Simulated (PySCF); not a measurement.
Isomers of C5H9BO2, from PySCF 2.14.0, PBE0-D3(BJ)/def2-SVP geometry optimisation, gas phase. One conformer each, no zero-point energy, no frequencies.

**Question.** Which isomer lies lowest at this level?
A. `CB1(C)OC=CC=O->1` (BMe2(malonaldehydate)): A = 3180, B = 1862, C = 1665 MHz, dipole 3.87 D
B. `[CH3:1][B:2]([CH3:3])[C@H:4]1[CH2:5][O:6][C:7]1=[O:8]` with C1–B2–C4–C5 -160°: A = 2988, B = 1665, C = 1175 MHz, dipole 4.14 D
C. `[CH2:1]=[C:2]([CH3:3])/[CH:4]=[CH:5]/[B:6]([OH:7])[OH:8]` with C1–C2–C4–C5 -179°, C5–B6–O7–H 1°, C5–B6–O8–H 180°: A = 4694, B = 909.9, C = 766.0 MHz, dipole 1.43 D

**Answer.** C. That is `OB(/C=C/C(=C)C)O`, 18.3 kcal/mol below the next.

```json
{"SMILES": "C=C(C)/C=C/B(O)O", "mapped SMILES": "[CH2:1]=[C:2]([CH3:3])/[CH:4]=[CH:5]/[B:6]([OH:7])[OH:8]", "E (Eh)": "-370.64207", "relative (kcal/mol)": "0.0", "relative (kJ/mol)": "0.0", "dipole (D)": "1.43"}
{"SMILES": "CB1(C)OC=CC=O->1", "mapped SMILES": "–", "E (Eh)": "-370.61297", "relative (kcal/mol)": "18.3", "relative (kJ/mol)": "76.4", "dipole (D)": "3.87"}
{"SMILES": "CB(C)[C@H]1COC1=O", "mapped SMILES": "[CH3:1][B:2]([CH3:3])[C@H:4]1[CH2:5][O:6][C:7]1=[O:8]", "E (Eh)": "-370.56356", "relative (kcal/mol)": "49.3", "relative (kJ/mol)": "206.1", "dipole (D)": "4.14"}
```

As drawn, the lowest has an O–H bond, a B–O bond and a C=C bond outside aromatic rings, which the highest lacks; the highest has a four-membered ring, a C=O bond and a C(=O)–O unit, which the lowest lacks.

Run times: 3 timed runs behind this (PBE0-D3(BJ)/def2-SVP geometry optimisation; inputs of 17 atoms) took 44 s to 2.8 min of wall time each, on one thread of Arm Neoverse V1 or Intel Xeon 6975P-C (where recorded). Some hosts were shared, so the times are rough.
